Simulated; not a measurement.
Coupled-cluster diagnostics for trans-[CoCl2(en)2]+ (C4H16Cl2CoN4⁺).

Geometry of the singlet (r2SCAN-D4/def2-SVP):

Cartesian coordinates in Å:
```
Co 0.000 0.000 0.000
Cl 0.261 -1.543 -1.606
Cl -0.261 1.543 1.606
N -1.892 -0.492 0.168
C -2.712 0.559 -0.483
C -1.981 0.966 -1.744
N -0.591 1.299 -1.346
H -2.012 -1.392 -0.313
H -2.180 -0.601 1.145
H -3.732 0.203 -0.700
H -2.775 1.404 0.220
H -1.924 0.123 -2.450
H -2.475 1.813 -2.246
H -0.556 2.226 -0.906
H 0.014 1.305 -2.173
N 1.891 0.495 -0.166
C 2.629 -0.072 0.990
C 2.063 -1.453 1.237
N 0.591 -1.301 1.344
H 2.233 0.087 -1.044
H 2.027 1.509 -0.200
H 3.715 -0.103 0.804
H 2.438 0.587 1.852
H 2.260 -2.113 0.379
H 2.492 -1.914 2.142
H 0.335 -0.921 2.263
H 0.140 -2.213 1.228
```

Correlated methods freeze 23 core orbitals; core or outer-core shells of Co are correlated, in sets that lack core-valence functions.

**Question.** Estimate the CCSD(T) correlation energy, the shares of MP2 and (T), T1 and the reference's ⟨S²⟩ for: charge 1, singlet, own geometry in def2-SVP; and the rough time on 2 threads of AMD EPYC 7R13 on a shared host and a share (18 GiB) of an NVIDIA H100 80GB HBM3.

**Answer.** 
| state | basis | correlation (eV) | MP2 share (%) | (T) share (%) | T1 | ⟨S²⟩ (pure) | wall time | remarks |
| --- | --- | --- | --- | --- | --- | --- | --- | --- |
| charge 1, singlet, own geometry | def2-SVP | -58.602 | 91.0 | 3.6 | 0.027 | 0.00 (0.00) | 14 s | restricted SCF unstable |
Customary marks for T1 are 0.02 (closed shells), 0.045 (open shells) and about 0.05 (3d metals). T1 exceeds 0.02 in 1 of 1 rows and 0.045 in 0; the higher it lies, the less the single-reference result can be trusted.
